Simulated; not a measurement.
Reactions of CH₆O₂Si₂, SMILES `[SiH3]C1O[SiH2]O1`.

Program: an electronic-structure code. Geometries: PBE0-D4/def2-TZVP. ΔE: electronic, gas phase. CCSD(T)/CBS is the MP2 limit (def2-TZVPP, def2-QZVPP) plus CCSD(T) − MP2 in def2-TZVPP, frozen cores. This one scheme is used for every species, atoms too. No spin–orbit coupling; open shells (•) take unrestricted orbitals. Spin–orbit coupling would lower the free atoms: a little for C, O, Si. def2 core potentials past Kr. For Ge, Te outer-core shells are correlated without core-valence functions, so the limit isn't a true one: a few kJ/mol of doubt a bond, and 10 to 20 or more in all where bonds break to atoms. Scalar relativity is left out up to krypton. Each species was taken in one conformer, which may not be the lowest.

Problem. Order these by ΔE at CCSD(T)/CBS, lowest first. (An estimate is asked.)
A. `[SiH3]C1O[SiH2]O1` + `[CH3][AlH][TeH]` → `[CH3][AlH][Te][SiH3]` + `C1O[SiH2]O1`
B. `[SiH3]C1O[SiH2]O1` → `C1O[SiH2]O[SiH2]1`
C. `[SiH3]C1O[SiH2]O1` + `[F][GeH2][AlH2]` → `[F][GeH]([AlH2])[SiH3]` + `C1O[SiH2]O1`
D. `[SiH3]C1O[SiH2]O1` → C• + 6 H• + 2 O• + 2 Si•
E. `[SiH3]C1O[SiH2]O1` + `CC(C)S` → `CC(C)S[SiH3]` + `C1O[SiH2]O1`
F. `[SiH3]C1O[SiH2]O1` → `C1O[SiH2]O1` + `[SiH2]`
G. `[SiH3]C1O[SiH2]O1` + H–F → `FC1O[SiH2]O1` + SiH₄

Solution. B (-58.4 kcal/mol), A (-21.2 kcal/mol), E (-19.0 kcal/mol), C (-10.4 kcal/mol), G (-0.5 kcal/mol), F (+50.7 kcal/mol), D (+939.5 kcal/mol).

Largest T1 diagnostic: 0.014, for `[SiH2]`.

Wall times of runs on species here (2 to 12 atoms): CCSD(T)/def2-QZVPP single point (3 runs), 0.75 to 12 s each on 2 threads; PBE0-D4/def2-TZVP vibrational analysis (9 runs), 0.9 s to 2.5 min each on 2 to 4 threads. They ran on various Arm Neoverse and Intel Xeon processors (where recorded). Some hosts were shared, and the program was a development build.
